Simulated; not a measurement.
**A basis-limit estimate, worked out**

An elementary step of CH7FOSi, singlet (CH₆OSi ([CH3][O][SiH3]) + HF → CH₅FOSi ([CH3][O][SiH2][F]) + H₂; bonds formed: Si1–F8, H2–H7; bonds broken: Si1–H2, H7–F8). “Start” is the structure reached by relaxing down from the saddle towards the reactants; PBE0-D4/def2-TZVP structures. The saddle:

Si1  (0.696, 0.163, 0.832)
H2  (1.953, -0.985, 0.798)
O3  (-0.877, -0.068, 0.504)
C4  (-1.548, 0.134, -0.722)
H5  (1.312, 1.484, 0.599)
H6  (0.668, -0.099, 2.295)
H7  (1.815, -0.854, -0.159)
F8  (1.188, -0.338, -1.029)
H9  (-1.159, -0.528, -1.497)
H10  (-2.605, -0.078, -0.558)
H11  (-1.445, 1.169, -1.063)
(Å)

Computed with an electronic-structure code (basis: def2-TZVPP and def2-QZVPP); correlated methods freeze the cores.

Energies in eV:

| quantity | saddle | start |
| --- | --- | --- |
| Hartree–Fock, triple zeta (X = 3) | -13748.17669 | -13750.12638 |
| Hartree–Fock, quadruple zeta (X = 4) | -13748.72625 | -13750.66964 |
| MP2 correlation, X = 3 | -22.91617 | -22.26912 |
| MP2 correlation, X = 4 | -24.73403 | -24.07368 |
| CCSD(T) correlation, X = 3 | -24.62311 | -24.03801 |

Task: Work out the barrier at the basis limit: extrapolate Hartree–Fock as E(X) = E∞ + A exp(−7.88 √X) and the MP2 correlation as E(X) = E∞ + B X^−2.97 (the exponents that Neese and Valeev fitted for def2-TZVPP and QZVPP), then add CCSD(T) − MP2 in triple zeta.

Result: Each step is linear, so take the differences first (saddle − start): Hartree–Fock 1.94969 (X = 3) and 1.94339 (X = 4); MP2 correlation -0.64705 and -0.66035; CCSD(T) correlation -0.58510.
Two points give E∞ = E(4) + w [E(4) − E(3)], with w = 1/(exp(7.88 (2 − √3)) − 1) = 0.1377 for Hartree–Fock and w = 1/((4/3)^2.97 − 1) = 0.7407 for the correlation.
Hartree–Fock: 1.94339 + 0.1377 × (-0.00630) = 1.9425 eV.
MP2 correlation: -0.66035 + 0.7407 × (-0.01330) = -0.6702 eV.
CCSD(T) − MP2: -0.58510 − (-0.64705) = 0.0620 eV.
Sum: 1.9425 + (-0.6702) + 0.0620 = 1.3343 eV, or 30.77 kcal/mol. Plain CCSD(T) in triple zeta gives 1.3646 eV, so the larger basis shifts the result by -0.0303 eV.

The T1 diagnostic stays at or below 0.013.

Labels in which every atom is bracketed show which atoms are joined, not bond orders.

For scale, one of the runs: CCSD(T)/def2-TZVPP, 233 basis functions, launched by `dft run in.yaml --threads 4 --pin off --events-out ev --progress --plain --max-ram 9574MiB`. Hardware: 4 CPU threads of an Arm Neoverse V1, shared host. Wall time 88 s; peak host memory 4.2 GiB.
